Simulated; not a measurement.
Reaction (substitution at a C–Si bond): `O[SiH]([GeH3])[CH2][GaH2]` + CH₃OH → `CO[CH2][GaH2]` + `O[SiH2][GeH3]`

Calculated with an electronic-structure code (gas phase, PBE0-D4/def2-TZVP geometries, no zero-point term in ΔE). CBS: MP2 limit from def2 TZ/QZ plus the TZ coupled-cluster correction, frozen cores. This one scheme is used for every species. DFT in def2-TZVPP. B3LYP here is the variant with VWN-RPA as its local correlation; programs differ in this. HSE06 is defined as in plane-wave codes. For Ga, Ge outer-core shells are correlated without core-valence functions, which leaves a few kJ/mol of doubt a bond. Scalar relativity is left out up to krypton. Each species was taken in one conformer, which may not be the lowest. Close contacts that the SMILES don't draw, and that count in the energies: Ga···O 2.24 Å in `O[SiH]([GeH3])[CH2][GaH2]`.

Q: Is it downhill or uphill in electronic energy at CCSD(T)/CBS, and by how much? (Best estimate.)

A: The calculation gave: Uphill: ΔE = +35.3 kcal/mol.

Q: What do these levels give: r2SCAN0-D4, BHLYP-D4, ωB97M-V, B3LYP, HSE06, BHLYP? (Best estimate.)

A: the program gave: r2SCAN0-D4 35.7, BHLYP-D4 33.3, ωB97M-V 34.2, B3LYP 29.1, HSE06 33.1, BHLYP 30.2 kcal/mol.

Largest T1 diagnostic among the species: 0.013.

Leaving LDA and LC-ωPBE aside and taking each functional with its dispersion term where it has one, the values, not all of them listed here, spread over 5.0 kcal/mol, from BLYP-D4 to r2SCAN0-D4. LDA lies +3.8 kcal/mol from PBE without D4. From PBE to PBE0 (25 % exact exchange), in def2-TZVPP and without D4, ΔE moves by +1.4 kcal/mol. The D4 term adds +2.9 kcal/mol with B3LYP and +1.6 kcal/mol with PBE0; it sums over pairs of atoms, weighted by their polarisabilities, and B3LYP, whose exchange is more repulsive, gets the larger term.

Wall times of runs on species here (6 to 14 atoms): BLYP-D4/def2-TZVPP single point (4 runs), 1.2 to 9.5 s each on 2 to 4 threads, plus one NVIDIA H100 GPU for one of the runs; PBE0-D4/def2-TZVP vibrational analysis (4 runs), 29 s to 3.3 min each on 2 to 4 threads, plus one NVIDIA H100 GPU for one of the runs. They ran on AMD EPYC 7R13 or Arm Neoverse V1 (where recorded). Some hosts and some GPUs were shared, and the program was a development build.
